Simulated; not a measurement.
Consider the formal hydrolysis of the Al–C bond: `[SiH3][AlH][CH2]CCl` + H₂O → `[OH][AlH][SiH3]` + `CCCl`.

Gas-phase electronic energies from the program, PBE0-D4/def2-TZVP geometries. CCSD(T)/CBS adds triple-zeta CCSD(T) − MP2 to the extrapolated MP2 energy (def2 sets, frozen cores). This one scheme is used for every species. Functionals use def2-TZVPP. Each species was taken in one conformer, which may not be the lowest.

| level | ΔE (kcal/mol) |
| --- | --- |
| PBE0-D4 | -33.9 |
| B2PLYP | -38.1 |
| PBE | -34.7 |
| MP2/def2-TZVPP | -36.3 |
| CCSD/def2-TZVPP | -36.7 |
| CCSD(T)/def2-TZVPP | -35.9 |
| MP2/def2-QZVPP | -36.0 |
| SCS-MP2/def2-QZVPP | -37.1 |

Task: What does CCSD(T)/CBS give? (An estimate is asked.)

Result: The calculation gave: -35.3 kcal/mol. The listed levels differ from it by 1.4, -2.8, 0.6, -1.0, -1.4, -0.6, -0.7, -1.8 kcal/mol.

Largest T1 diagnostic among the species: 0.014.

The D4 term adds +2.0 kcal/mol with B3LYP and +1.2 kcal/mol with PBE0; it sums over pairs of atoms, weighted by their polarisabilities, and B3LYP, whose exchange is more repulsive, gets the larger term. In def2-TZVPP, CCSD(T) changes the Hartree–Fock value by +4.7 kcal/mol (the triples alone add +0.7 kcal/mol) and MP2 changes it by +4.4 kcal/mol.

B3LYP here is the variant with VWN-RPA as its local correlation; programs differ in this.

CCSD(T)/CBS has its own doubt, a few kJ/mol and more with outer-core shells, so smaller differences from it don't rank the levels.

Wall-clock times of runs on species here (3 to 13 atoms): CCSD(T)/def2-QZVPP single point, 1.4 s on 2 threads; MP2/def2-QZVPP single point (3 runs), 12 to 37 s each on 2 to 4 threads; PBE0-D4/def2-TZVP relaxation (4 runs), 0.8 to 36 s each on 2 to 4 threads; PBE0-D4/def2-TZVP vibrational analysis (3 runs), 0.8 to 72 s each on 2 threads. The processor was Arm Neoverse V1 (where recorded). Some hosts were shared, and the program was a development build.
